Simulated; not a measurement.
Values are calculated unless marked as measured or tabulated.
Mt, configuration [Rn] 5f14 6d7 7s2 (a chosen configuration; the ground configuration is not known). Code: a radial shooting solver on a logarithmic mesh with Libxc functionals. Model: Dirac Kohn-Sham, PBE, spin-unpolarised, spherical densities, finite nucleus; open shells fill j = l - 1/2 first; Fermi nuclear charge, rms radius 6.02 fm (estimated from 0.836 A^(1/3) + 0.57 fm).

Normalised radial functions P(r) = r R(r) (large component), r in bohr:

r,6p3/2,6d5/2
0.001688,0.0066,0.0000
0.001981,0.0088,0.0001
0.002343,0.0117,0.0001
0.00275,0.0153,0.0002
0.003227,0.0200,0.0003
0.003817,0.0263,0.0005
0.00448,0.0339,0.0007
0.005257,0.0435,0.0011
0.006169,0.0553,0.0017
0.007298,0.0705,0.0027
0.008564,0.0877,0.0040
0.01005,0.1076,0.0061
0.01179,0.1297,0.0091
0.01395,0.1543,0.0137
0.01637,0.1771,0.0200
0.01921,0.1967,0.0287
0.02255,0.2092,0.0404
0.02667,0.2092,0.0567
0.0313,0.1912,0.0763
0.03673,0.1506,0.0995
0.04345,0.0812,0.1263
0.05099,-0.0082,0.1512
0.05983,-0.1104,0.1705
0.07021,-0.2070,0.1776
0.08306,-0.2742,0.1633
0.09747,-0.2768,0.1224
0.1144,-0.2002,0.0526
0.1342,-0.0475,-0.0397
0.1588,0.1566,-0.1423
0.1863,0.3250,-0.2174
0.2187,0.3911,-0.2400
0.2587,0.2940,-0.1844
0.3035,0.0510,-0.0570
0.3562,-0.2566,0.1124
0.418,-0.4990,0.2698
0.4945,-0.5509,0.3566
0.5803,-0.3557,0.3221
0.681,0.0255,0.1705
0.7991,0.4660,-0.0625
0.9453,0.8417,-0.3321
1.109,1.0228,-0.5541
1.302,1.0139,-0.7029
1.528,0.8605,-0.7647
1.807,0.6263,-0.7449
2.121,0.4058,-0.6675
2.489,0.2311,-0.5578
2.944,0.1103,-0.4311
3.455,0.0466,-0.3160
4.054,0.0166,-0.2172
4.758,0.0049,-0.1396
5.628,0.0011,-0.0810
6.605,0.0002,-0.0438
7.751,0.0000,-0.0212
9.096,0.0000,-0.0090
10.76,0.0000,-0.0032
12.63,0.0000,-0.0010

6p3/2: eigenvalue -43.332 eV, 4 radial nodes at r = 0.0503, 0.140, 0.312, 0.675 bohr, <r> = 1.33 bohr, 90 % of the charge inside 1.91 bohr. 6d5/2: eigenvalue -4.873 eV, 3 radial nodes at r = 0.126, 0.321, 0.768 bohr, <r> = 2.09 bohr, 90 % of the charge inside 3.27 bohr.

Cost: the calculation behind this took 0.26 s (wall time) on one thread (processor not recorded).
